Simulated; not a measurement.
Molecular dynamics of ClH$_{5}$SSn

The input (input.yaml):

```yaml
crystal:
  periodic: [false, false, false]
  atoms:
    - { symbol: Sn, position_ang: [0.094819, -0.270491, -0.141689] }
    - { symbol: H, position_ang: [0.705902, 0.023732, 1.742043] }
    - { symbol: H, position_ang: [1.490163, 0.469233, -0.74288] }
    - { symbol: H, position_ang: [-1.393358, 0.437099, 0.243968] }
    - { symbol: Cl, position_ang: [-0.60625, -1.499519, -2.089342] }
    - { symbol: S, position_ang: [0.70645, -2.533337, 1.186224] }
    - { symbol: H, position_ang: [-0.542602, -2.817449, 1.572054] }
    - { symbol: H, position_ang: [0.794673, -1.122767, 1.845623] }
basis:
  gaussian: { orbitals: def2-SVP }
hamiltonian:
  xc: hf
md:
  timestep: 0.5
  n_steps: 200
  ensemble: nve
  temperature: 100.0
  initial_velocities: maxwell_boltzmann
  seed: 11887
```

Run as:

```bash
$ dft run input.yaml --threads 1 --pin off --max-ram 2048MiB --backend cpu --events-out ev --progress --plain --runs-dir out
```

It starts at the highest image of a converged band. Of that band: Beside the main top the profile has a ripple of under 15 meV (maxima at images 2, 5), which may be a very shallow well or noise. Neighbouring images differ by up to 2.7 eV, so the band resolves the path poorly. A vibrational analysis at the climbing image gives one clearly imaginary mode, 1881i cm⁻¹: a first-order saddle point.

Output, in part (one step line in 3, the closing report, with atoms numbered from 0):

```
md step     0: t =     0.00 fs  T =   100.0 K  F+E_penalty+E_count = -29196.21337655 eV  E_kin = 0.077556 eV  conserved = -29196.13582055 eV  (29 SCF iters)
md step     3: t =     1.50 fs  T =   102.3 K  F+E_penalty+E_count = -29196.21502608 eV  E_kin = 0.079367 eV  conserved = -29196.13565884 eV  (28 SCF iters)
md step     6: t =     3.00 fs  T =   136.4 K  F+E_penalty+E_count = -29196.24117785 eV  E_kin = 0.105800 eV  conserved = -29196.13537785 eV  (28 SCF iters)
md step     9: t =     4.50 fs  T =   250.0 K  F+E_penalty+E_count = -29196.32937670 eV  E_kin = 0.193917 eV  conserved = -29196.13545981 eV  (27 SCF iters)
md step    12: t =     6.00 fs  T =   431.4 K  F+E_penalty+E_count = -29196.47111967 eV  E_kin = 0.334598 eV  conserved = -29196.13652167 eV  (26 SCF iters)
md step    15: t =     7.50 fs  T =   537.7 K  F+E_penalty+E_count = -29196.55449025 eV  E_kin = 0.417050 eV  conserved = -29196.13743993 eV  (25 SCF iters)
md step    18: t =     9.00 fs  T =   531.3 K  F+E_penalty+E_count = -29196.54698761 eV  E_kin = 0.412040 eV  conserved = -29196.13494773 eV  (25 SCF iters)
md step    21: t =    10.50 fs  T =   731.0 K  F+E_penalty+E_count = -29196.70361442 eV  E_kin = 0.566900 eV  conserved = -29196.13671444 eV  (27 SCF iters)
md step    24: t =    12.00 fs  T =   917.0 K  F+E_penalty+E_count = -29196.84955507 eV  E_kin = 0.711205 eV  conserved = -29196.13835014 eV  (25 SCF iters)
md step    27: t =    13.50 fs  T =   835.6 K  F+E_penalty+E_count = -29196.78454040 eV  E_kin = 0.648069 eV  conserved = -29196.13647109 eV  (25 SCF iters)
md step    30: t =    15.00 fs  T =   746.7 K  F+E_penalty+E_count = -29196.71456251 eV  E_kin = 0.579113 eV  conserved = -29196.13544957 eV  (25 SCF iters)
md step    33: t =    16.50 fs  T =   834.8 K  F+E_penalty+E_count = -29196.78337971 eV  E_kin = 0.647469 eV  conserved = -29196.13591097 eV  (25 SCF iters)
md step    36: t =    18.00 fs  T =  1021.3 K  F+E_penalty+E_count = -29196.92944643 eV  E_kin = 0.792118 eV  conserved = -29196.13732863 eV  (25 SCF iters)
md step    39: t =    19.50 fs  T =  1062.0 K  F+E_penalty+E_count = -29196.96172825 eV  E_kin = 0.823632 eV  conserved = -29196.13809617 eV  (25 SCF iters)
md step    42: t =    21.00 fs  T =   874.4 K  F+E_penalty+E_count = -29196.81344136 eV  E_kin = 0.678173 eV  conserved = -29196.13526789 eV  (26 SCF iters)
md step    45: t =    22.50 fs  T =   826.8 K  F+E_penalty+E_count = -29196.77692489 eV  E_kin = 0.641246 eV  conserved = -29196.13567863 eV  (25 SCF iters)
md step    48: t =    24.00 fs  T =   881.7 K  F+E_penalty+E_count = -29196.82144450 eV  E_kin = 0.683838 eV  conserved = -29196.13760677 eV  (27 SCF iters)
md step    51: t =    25.50 fs  T =   773.2 K  F+E_penalty+E_count = -29196.73594435 eV  E_kin = 0.599678 eV  conserved = -29196.13626628 eV  (28 SCF iters)
md step    54: t =    27.00 fs  T =   670.9 K  F+E_penalty+E_count = -29196.65564925 eV  E_kin = 0.520298 eV  conserved = -29196.13535169 eV  (27 SCF iters)
md step    57: t =    28.50 fs  T =   733.9 K  F+E_penalty+E_count = -29196.70488499 eV  E_kin = 0.569162 eV  conserved = -29196.13572299 eV  (28 SCF iters)
md step    60: t =    30.00 fs  T =   898.2 K  F+E_penalty+E_count = -29196.83369459 eV  E_kin = 0.696587 eV  conserved = -29196.13710744 eV  (28 SCF iters)
md step    63: t =    31.50 fs  T =   942.5 K  F+E_penalty+E_count = -29196.86864590 eV  E_kin = 0.730977 eV  conserved = -29196.13766907 eV  (36 SCF iters)
md step    66: t =    33.00 fs  T =   859.6 K  F+E_penalty+E_count = -29196.80137674 eV  E_kin = 0.666699 eV  conserved = -29196.13467822 eV  (29 SCF iters)
md step    69: t =    34.50 fs  T =  1036.4 K  F+E_penalty+E_count = -29196.94049748 eV  E_kin = 0.803805 eV  conserved = -29196.13669234 eV  (34 SCF iters)
md step    72: t =    36.00 fs  T =  1221.7 K  F+E_penalty+E_count = -29197.08564343 eV  E_kin = 0.947489 eV  conserved = -29196.13815457 eV  (34 SCF iters)
md step    75: t =    37.50 fs  T =  1152.8 K  F+E_penalty+E_count = -29197.03023128 eV  E_kin = 0.894091 eV  conserved = -29196.13614061 eV  (35 SCF iters)
md step    78: t =    39.00 fs  T =  1095.8 K  F+E_penalty+E_count = -29196.98500995 eV  E_kin = 0.849854 eV  conserved = -29196.13515574 eV  (28 SCF iters)
md step    81: t =    40.50 fs  T =  1225.3 K  F+E_penalty+E_count = -29197.08598984 eV  E_kin = 0.950265 eV  conserved = -29196.13572510 eV  (28 SCF iters)
md step    84: t =    42.00 fs  T =  1442.0 K  F+E_penalty+E_count = -29197.25580456 eV  E_kin = 1.118351 eV  conserved = -29196.13745317 eV  (34 SCF iters)
md step    87: t =    43.50 fs  T =  1491.7 K  F+E_penalty+E_count = -29197.29423922 eV  E_kin = 1.156878 eV  conserved = -29196.13736135 eV  (34 SCF iters)
md step    90: t =    45.00 fs  T =  1460.2 K  F+E_penalty+E_count = -29197.26714637 eV  E_kin = 1.132506 eV  conserved = -29196.13464029 eV  (33 SCF iters)
md step    93: t =    46.50 fs  T =  1680.9 K  F+E_penalty+E_count = -29197.44095410 eV  E_kin = 1.303615 eV  conserved = -29196.13733905 eV  (36 SCF iters)
md step    96: t =    48.00 fs  T =  1826.7 K  F+E_penalty+E_count = -29197.55411538 eV  E_kin = 1.416712 eV  conserved = -29196.13740388 eV  (36 SCF iters)
md step    99: t =    49.50 fs  T =  1816.6 K  F+E_penalty+E_count = -29197.54462484 eV  E_kin = 1.408917 eV  conserved = -29196.13570748 eV  (37 SCF iters)
md step   102: t =    51.00 fs  T =  1894.4 K  F+E_penalty+E_count = -29197.60475320 eV  E_kin = 1.469235 eV  conserved = -29196.13551866 eV  (27 SCF iters)
md step   105: t =    52.50 fs  T =  2108.0 K  F+E_penalty+E_count = -29197.77132432 eV  E_kin = 1.634918 eV  conserved = -29196.13640652 eV  (27 SCF iters)
md step   108: t =    54.00 fs  T =  2303.6 K  F+E_penalty+E_count = -29197.92440759 eV  E_kin = 1.786574 eV  conserved = -29196.13783325 eV  (27 SCF iters)
md step   111: t =    55.50 fs  T =  2292.7 K  F+E_penalty+E_count = -29197.91472502 eV  E_kin = 1.778089 eV  conserved = -29196.13663639 eV  (26 SCF iters)
md step   114: t =    57.00 fs  T =  2305.9 K  F+E_penalty+E_count = -29197.92299541 eV  E_kin = 1.788372 eV  conserved = -29196.13462292 eV  (26 SCF iters)
md step   117: t =    58.50 fs  T =  2578.5 K  F+E_penalty+E_count = -29198.13756158 eV  E_kin = 1.999759 eV  conserved = -29196.13780307 eV  (25 SCF iters)
md step   120: t =    60.00 fs  T =  2694.2 K  F+E_penalty+E_count = -29198.22701255 eV  E_kin = 2.089493 eV  conserved = -29196.13752000 eV  (25 SCF iters)
md step   123: t =    61.50 fs  T =  2616.4 K  F+E_penalty+E_count = -29198.16509916 eV  E_kin = 2.029184 eV  conserved = -29196.13591524 eV  (26 SCF iters)
md step   126: t =    63.00 fs  T =  2595.5 K  F+E_penalty+E_count = -29198.14833760 eV  E_kin = 2.012939 eV  conserved = -29196.13539831 eV  (26 SCF iters)
md step   129: t =    64.50 fs  T =  2728.8 K  F+E_penalty+E_count = -29198.25252657 eV  E_kin = 2.116315 eV  conserved = -29196.13621202 eV  (25 SCF iters)
md step   132: t =    66.00 fs  T =  2876.5 K  F+E_penalty+E_count = -29198.36881229 eV  E_kin = 2.230932 eV  conserved = -29196.13787981 eV  (26 SCF iters)
md step   135: t =    67.50 fs  T =  2826.5 K  F+E_penalty+E_count = -29198.32853047 eV  E_kin = 2.192096 eV  conserved = -29196.13643402 eV  (26 SCF iters)
md step   138: t =    69.00 fs  T =  2815.1 K  F+E_penalty+E_count = -29198.31844169 eV  E_kin = 2.183241 eV  conserved = -29196.13520077 eV  (26 SCF iters)
md step   141: t =    70.50 fs  T =  2984.0 K  F+E_penalty+E_count = -29198.45210436 eV  E_kin = 2.314247 eV  conserved = -29196.13785777 eV  (26 SCF iters)
md step   144: t =    72.00 fs  T =  2981.1 K  F+E_penalty+E_count = -29198.44883533 eV  E_kin = 2.312037 eV  conserved = -29196.13679803 eV  (27 SCF iters)
md step   147: t =    73.50 fs  T =  2892.7 K  F+E_penalty+E_count = -29198.37902175 eV  E_kin = 2.243498 eV  conserved = -29196.13552381 eV  (36 SCF iters)
md step   150: t =    75.00 fs  T =  2924.4 K  F+E_penalty+E_count = -29198.40370716 eV  E_kin = 2.268023 eV  conserved = -29196.13568433 eV  (37 SCF iters)
md step   153: t =    76.50 fs  T =  3059.5 K  F+E_penalty+E_count = -29198.50970197 eV  E_kin = 2.372848 eV  conserved = -29196.13685420 eV  (36 SCF iters)
md step   156: t =    78.00 fs  T =  3105.7 K  F+E_penalty+E_count = -29198.54668122 eV  E_kin = 2.408693 eV  conserved = -29196.13798780 eV  (37 SCF iters)
md step   159: t =    79.50 fs  T =  2954.0 K  F+E_penalty+E_count = -29198.42663477 eV  E_kin = 2.291016 eV  conserved = -29196.13561903 eV  (37 SCF iters)
md step   162: t =    81.00 fs  T =  2960.4 K  F+E_penalty+E_count = -29198.43141765 eV  E_kin = 2.295980 eV  conserved = -29196.13543790 eV  (36 SCF iters)
md step   165: t =    82.50 fs  T =  3136.8 K  F+E_penalty+E_count = -29198.57090231 eV  E_kin = 2.432767 eV  conserved = -29196.13813552 eV  (37 SCF iters)
md step   168: t =    84.00 fs  T =  3092.4 K  F+E_penalty+E_count = -29198.53518895 eV  E_kin = 2.398327 eV  conserved = -29196.13686219 eV  (37 SCF iters)
md step   171: t =    85.50 fs  T =  2948.1 K  F+E_penalty+E_count = -29198.42204003 eV  E_kin = 2.286416 eV  conserved = -29196.13562451 eV  (38 SCF iters)
md step   174: t =    87.00 fs  T =  2914.6 K  F+E_penalty+E_count = -29198.39603248 eV  E_kin = 2.260448 eV  conserved = -29196.13558424 eV  (37 SCF iters)
md step   177: t =    88.50 fs  T =  3004.9 K  F+E_penalty+E_count = -29198.46720988 eV  E_kin = 2.330506 eV  conserved = -29196.13670420 eV  (37 SCF iters)
md step   180: t =    90.00 fs  T =  3040.3 K  F+E_penalty+E_count = -29198.49564961 eV  E_kin = 2.357929 eV  conserved = -29196.13772046 eV  (36 SCF iters)
md step   183: t =    91.50 fs  T =  2932.6 K  F+E_penalty+E_count = -29198.40976008 eV  E_kin = 2.274410 eV  conserved = -29196.13535010 eV  (26 SCF iters)
md step   186: t =    93.00 fs  T =  3000.9 K  F+E_penalty+E_count = -29198.46367120 eV  E_kin = 2.327396 eV  conserved = -29196.13627537 eV  (26 SCF iters)
md step   189: t =    94.50 fs  T =  3121.1 K  F+E_penalty+E_count = -29198.55858302 eV  E_kin = 2.420627 eV  conserved = -29196.13795594 eV  (28 SCF iters)
md step   192: t =    96.00 fs  T =  3025.8 K  F+E_penalty+E_count = -29198.48291055 eV  E_kin = 2.346715 eV  conserved = -29196.13619605 eV  (27 SCF iters)
md step   195: t =    97.50 fs  T =  2930.6 K  F+E_penalty+E_count = -29198.40827581 eV  E_kin = 2.272882 eV  conserved = -29196.13539412 eV  (27 SCF iters)
md step   198: t =    99.00 fs  T =  2984.9 K  F+E_penalty+E_count = -29198.45087073 eV  E_kin = 2.314981 eV  conserved = -29196.13588964 eV  (27 SCF iters)
md step   200: t =   100.00 fs  T =  3072.5 K  F+E_penalty+E_count = -29198.51963301 eV  E_kin = 2.382882 eV  conserved = -29196.13675098 eV  (28 SCF iters)
Total energy: -29198.51963301 eV, -1073.0258050457 hartree
Atom 0 at     0.016698     0.240090    -0.390220 Å, force    -0.060060     1.516082     0.734268 eV/Å
Atom 1 at     1.573326     0.142663     0.299411 Å, force    -0.050359     0.038915    -0.024216 eV/Å
Atom 2 at    -0.105009     1.606304    -1.467089 Å, force     0.066125    -0.592453     0.147406 eV/Å
Atom 3 at    -1.231836     0.391840     0.789413 Å, force     0.253463    -0.044089    -0.141321 eV/Å
Atom 4 at    -0.352632    -1.773122    -1.412995 Å, force    -0.250781    -0.861937    -0.839039 eV/Å
Atom 5 at     0.676145    -4.037932     1.375780 Å, force     0.349779     0.324233     1.932604 eV/Å
Atom 6 at     1.956390    -4.072365     1.874675 Å, force    -0.991352     0.009813    -0.359651 eV/Å
Atom 7 at     0.106549    -3.731846     2.618179 Å, force     0.683185    -0.390565    -1.450051 eV/Å
Dipole moment:     0.208507     0.390218     0.432696 e Å
```

The run went to its last step. The conserved energy stayed within 0.33 meV per atom of its start (net change -0.12 meV per atom), so the integration is sound. The kinetic energy rose, since the run started high on the potential surface and went downhill. It ends in pieces (ClH3Sn + H2S), so much of that is their flight and rotation, not heat. A run of 0.1 ps of so small a system gives no equilibrium averages. The orbitals stay closed-shell, which can raise the energy where a bond breaks towards radicals; this wasn't checked here.

Between its relaxed ends the band would form Sn1–S6, H2–H8 and break Sn1–H2, S6–H8. These pairs go: Sn1–S6 2.69 → 4.67 Å, H2–H8 1.15 → 4.75 Å, Sn1–H2 2.00 → 1.71 Å, S6–H8 1.56 → 1.40 Å. In the last frame they stand as before the step (other bonds may differ from the relaxed reactants and products). It ends as ClH3Sn + H2S. Pairs count as bonded within 1.25 times the sum of covalent radii (0.12 Å more for H–H).

Last frame:

```xyz
8
Properties=species:S:1:pos:R:3
Sn 0.017 0.240 -0.390
H 1.573 0.143 0.299
H -0.105 1.606 -1.467
H -1.232 0.392 0.789
Cl -0.353 -1.773 -1.413
S 0.676 -4.038 1.376
H 1.956 -4.072 1.875
H 0.106 -3.732 2.618
```

Time of the run: 5.5 min on 1 thread of Arm Neoverse V2, with other jobs on the host, peak memory 0.18 GiB.
